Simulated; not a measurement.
Correlation energies from several functionals, in hartree. Species: Fe3+ [Ar] 3d5; Rn [Rn]. All-electron calculation, non-relativistic Kohn-Sham, PBE, spin-polarised, spherical densities, point nucleus. Program: a radial shooting solver on a logarithmic mesh with Libxc functionals. Every spin shell is full or empty, so the densities are truly spherical. Functionals are evaluated on that one density, not self-consistently.

functional      Fe3+       Rn
PW92         -2.0229  -8.9914
VWN5         -2.0332  -9.0269
PZ           -2.0109  -9.0018
Wigner       -1.1359  -4.6459
Chachiyo     -1.9840  -8.8947
PBE          -1.0264  -5.3235
LYP          -1.0527  -4.6683
PW91         -1.1228  -5.7063
AM05         -1.8581  -8.4811
OP (B88)     -1.0195  -4.5787
TPSS         -1.0304  -5.3212
SCAN         -1.0187  -5.3452
r2SCAN       -1.0260  -5.3655
B95          -1.2262  -6.6063
Tao-Mo      -0.96922  -5.2043

Cost: of two timed runs behind this, the shorter took 0.23 s of wall time and the longer 0.43 s, on one thread (processor not recorded).
